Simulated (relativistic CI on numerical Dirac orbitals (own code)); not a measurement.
## One change at a time: Cf XLIX

Base calculation: Dirac-Coulomb-Breit CI, orbitals from a KLI potential per configuration, a model potential for QED, unscaled Slater integrals.

CI space (outside the closed core [Ar] 3d10): 4s2 4p6 4d10 4f4, 4s2 4p6 4d10 4f3 5s, 4s2 4p5 4d10 4f5, 4s2 4p6 4d10 4f2 5s2, 4s 4p6 4d10 4f5, 4s2 4p6 4d10 4f2 5s 5p, 4s2 4p6 4d10 4f3 5d, 4s2 4p6 4d10 4f2 5p2, 4s2 4p6 4d9 4f3 5s2, 4s2 4p6 4d10 4f3 6s. Levels of other configurations are missing.

Variants: (1) P86 correlation estimate; (2) Breit term removed; (3) non-relativistic limit. Shifts of the energy above 4s2 4p6 4d10 4f4 5I_4, in cm⁻¹, for the lowest level and the first level of each name with at least 55 % of one term (blank where a level changes its place among those of its configuration and J or its character, or is not in the variant):

| Level | Base | Δ(1) | Δ(2) | Δ(3) |
| --- | --- | --- | --- | --- |
| 4s2 4p6 4d10 4f4 5I_4 | 0 | 0 | 0 | 0 |
| 4s2 4p6 4d10 4f4 5I_5 | 132303 | 0 | +6089 | -132303 |
| 4s2 4p6 4d10 4f4 3P_0 | 161549 | +1 | -4088 | -59440 |
| 4s2 4p6 4d10 4f4 5F_1 | 175101 | 0 | +2951 | -122679 |
| 4s2 4p6 4d10 4f4 5D_1 | 283996 | +1 | +1364 |  |
| 4s2 4p6 4d10 4f4 3P_1 | 358297 | 0 | +8806 | -256189 |
| 4s2 4p6 4d10 4f4 3M_9 | 363542 | 0 | +19300 |  |
| 4s2 4p6 4d10 4f4 3L_8 | 366669 | 0 | +17938 | -272703 |
| 4s2 4p6 4d10 4f4 5D_0 | 461074 | +2 | +6080 |  |
| 4s2 4p6 4d10 4f4 3K_7 | 462061 | +1 | +15227 |  |

At this charge energies of transitions that change n are usually good to better than 1 %, and those within a shell (Δn = 0) to a few per cent.

Ionisation energy from the two ground configurations alone: base 2532.84 eV; P86 correlation estimate 2535.09 eV; Breit term removed 2534.02 eV. The NIST ASD value (theoretical) is 2490 eV.

LS names give the leading component of a level, which can be under half, so a name can repeat, a term be missing and a line seem to break the LS rules.

Time and hardware: 4 timed runs behind this needed 2.6 to 3.3 s of wall time each, on one thread (processor not recorded).
